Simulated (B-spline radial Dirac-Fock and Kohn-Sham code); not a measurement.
# Scattering functions of Os⁶⁺

System: Os⁶⁺ in the configuration [Xe] 4f14 5d2, inside a Watson sphere of charge -6 and radius 1.6 Å (a model of the Madelung potential; inside it an electron's potential energy is raised by 54.0 eV).

Level of theory: relativistic Hartree-Fock (Dirac-Fock) wave functions, averaged over the configuration; a B-spline atomic structure program. f₀ is the Fourier transform of the spherical electron density, S the Waller-Hartree incoherent function, and s = sin θ/λ. The electron scattering factor follows from the Mott-Bethe formula f_e = 0.023934 Å⁻¹·(Z − f₀)/s².

```
s (Å⁻¹)      f₀       S  f_e (Å)
      0  70.000   0.000        –
   0.05  69.527   0.463   61.975
    0.1  68.157   1.745   18.770
   0.15  66.034   3.587   10.601
    0.2  63.353   5.704    7.568
   0.25  60.325   7.889    6.003
    0.3  57.144  10.035    5.014
   0.35  53.962  12.111    4.306
    0.4  50.885  14.114    3.757
   0.45  47.973  16.043    3.313
    0.5  45.256  17.889    2.943
    0.6  40.404  21.282    2.367
    0.7  36.235  24.257    1.942
    0.8  32.618  26.887    1.622
    0.9  29.457  29.275    1.375
      1  26.703  31.491    1.180
    1.1  24.327  33.568    1.022
    1.2  22.306  35.525    0.892
    1.4  19.194  39.132    0.694
    1.6  17.040  42.380    0.551
    1.8  15.482  45.257    0.447
      2  14.235  47.739    0.370
    2.5  11.536  52.404    0.247
      3   9.135  55.586    0.178
    3.5   7.285  57.953    0.134
      4   6.056  59.818    0.105
      5   4.786  62.564    0.068
      6   4.040  64.448    0.048
```

f₀ starts at the number of electrons, 70, and has fallen to half at s ≈ 0.73 Å⁻¹. The sum of ⟨r²⟩ over the electrons is 25.94 bohr². For an ion f_e diverges as s goes to zero, because of the net charge.

Values without a named source are computed, but for edge energies of neutral atoms, which are taken from tables.
